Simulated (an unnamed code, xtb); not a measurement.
**Isomers of C7H9F in order of energy**

5 gas-phase structures of C7H9F, from a drawn sample of its isomers (lower ones may exist). Each was relaxed with GFN2-xTB; where two conformers were screened, the lower at r2SCAN-D4/def2-SVP is listed:

A. `FCC1=CC=CCC1`, a singlet
B. `F[C@@H]1C[C@@H]2C=C[C@H]1C2`, a singlet
C. `CC1=C(CF)C=CC1`, a singlet
D. `FCC1=CCCC=C1`, a singlet
E. `CC1=CC=C[C@]1(C)F`, a singlet

Task: Estimate their order in r2SCAN-D4/def2-SVP energy at these geometries, lowest first.

Result: Calculated order at r2SCAN-D4/def2-SVP: B (0.0), A (2.3), E (2.8), C (3.0), D (3.0) kcal/mol. Less than 1 kcal/mol parts A and E; E and C; C and D, so the order within those pairs means little.

Energies above the lowest of each column, in kcal/mol; the last columns are at B3LYP/def2-SVP geometries:

```tsv
structure	GFN2-xTB	HF/STO-3G	r2SCAN-D4/def2-SVP	B3LYP/def2-SVP	CCSD(T)/def2-SVP + ΔMP2/def2-TZVPP
B	0.0	0.0	0.0	3.2	0.0
A	13.6	25.2	2.3	0.0	3.0
E	13.9	25.7	2.8	1.8	2.9
C	10.7	26.0	3.0	0.6	3.1
D	13.6	25.1	3.0	0.7	4.0
```

CCSD(T)/def2-SVP + ΔMP2/def2-TZVPP puts B lowest; B3LYP/def2-SVP picks A. CCSD(T)/def2-SVP + ΔMP2/def2-TZVPP orders those it was run on as B (0.0), E (2.9), A (3.0), C (3.1), D (4.0) kcal/mol. Less than 1 kcal/mol parts E and A; A and C; C and D, so the order within those pairs means little. Flexible structures stand in one conformer each, not always the lowest. C keeps a small imaginary mode. ΔMP2 is the change of the MP2 energy from the smaller to the larger basis.

Over these structures GFN2-xTB departs from r2SCAN-D4/def2-SVP by 3.4 kcal/mol on average once a common shift is removed. The r2SCAN-D4/def2-SVP energy: about 2.2 s on a shared host (unnamed code).

Hardware used for the timed runs behind this: 4 threads of Arm Neoverse V1. The machines were shared, and the unnamed code was a development build.
